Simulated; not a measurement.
Question: Coulomb parameter of the 3d shell of the vanadium ion V+ in the model configuration [Ar] 3d3 4p1, as a second difference U = [E(n + 0.25) + E(n - 0.25) - 2 E(n)] / (0.25)^2 with all orbitals relaxed. "Bare": the charge of the atom changes with n. "Screened": the 4p shell takes up the change at fixed total charge, which measures U(3d,3d) + U(4p,4p) - 2 U(3d,4p). Method: scalar-relativistic Kohn-Sham, SCAN, spin-unpolarised, spherical densities, finite nucleus; meta-GGA in the generalised Kohn-Sham scheme; Fermi nuclear charge, rms radius 3.6002 fm; computed with a radial shooting solver on a logarithmic mesh with Libxc functionals. Estimate both.

Answer: U(bare) = 12.829 eV, U(screened by 4p) = 3.704 eV, against the Slater integral F0(3d,3d) = 18.601 eV with frozen orbitals.

Timing: 5 timed runs behind this took 0.09 s of wall time each, on one thread (processor not recorded).
